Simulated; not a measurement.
Two structures of CH₆FNSi, closed shell, reached by relaxing down either side of one saddle point (PBE0-D4/def2-TZVP). Energies are electronic, without zero-point energy. Computed with an electronic-structure code (basis: def2-TZVPP and def2-QZVPP); correlated methods freeze the cores. Extrapolation: Hartree–Fock as exp(−7.88 √X), correlation as X^−2.97. First:

Si1  (0.249, 0.613, 0.092)
F2  (1.840, 0.806, 0.246)
N3  (-0.260, 0.471, -1.525)
H4  (-0.133, -0.382, -2.045)
H5  (-0.346, 1.858, 0.635)
C6  (-0.197, -0.918, 1.035)
H7  (-0.291, 1.271, -2.134)
H8  (0.183, -0.867, 2.057)
H9  (0.236, -1.804, 0.564)
H10  (-1.281, -1.048, 1.074)
(Å)

Second:

```
10
angstrom
Si -0.6846 0.6914 0.1204
F 1.8102 -0.9453 -1.5172
N 0.0488 0.8968 -1.2868
H 1.1777 -0.2071 -1.5377
H -1.7791 1.5536 0.6405
C -0.1744 -0.6963 1.2113
H -0.1850 1.6390 -1.9297
H 0.1775 -0.3196 2.1755
H 0.6269 -1.2490 0.7162
H -1.0179 -1.3636 1.4075
```

Problem. Which bonds change from the first to the second?

Solution. CH₆FNSi ([CH3][SiH]([NH2])[F]) → CH₅NSi ([CH3][SiH][NH]) + HF; bonds formed: F2–H4; bonds broken: Si1–F2, N3–H4.

Problem. Give the saddle point's structure and its height above each. (To be estimated.)

Solution. Computed: 343.5 kJ/mol above the first and 32.4 kJ/mol above the second (CCSD(T) at an estimated basis limit (MP2 extrapolated from triple and quadruple zeta, plus CCSD(T) − MP2 in triple zeta)).
Si1  (-0.377, 0.563, -0.023)
F2  (1.913, 0.258, -0.654)
N3  (-0.421, 0.354, -1.621)
H4  (1.208, 0.213, -1.350)
H5  (-0.542, 1.859, 0.691)
C6  (-0.291, -0.873, 1.122)
H7  (-0.651, 1.117, -2.243)
H8  (0.462, -0.702, 1.894)
H9  (-0.044, -1.779, 0.567)
H10  (-1.257, -1.011, 1.617)
(Å)

The T1 diagnostic stays at or below 0.016.

Labels in which every atom is bracketed show which atoms are joined, not bond orders.

For scale, one of the runs: CCSD(T)/def2-TZVPP, 219 basis functions, launched by `dft run in.yaml --threads 4 --pin off --events-out ev --progress --plain --max-ram 9574MiB`. The run took 70 s on 4 CPU threads of an Arm Neoverse V1 (shared host), with 3.4 GiB of host memory at its peak.
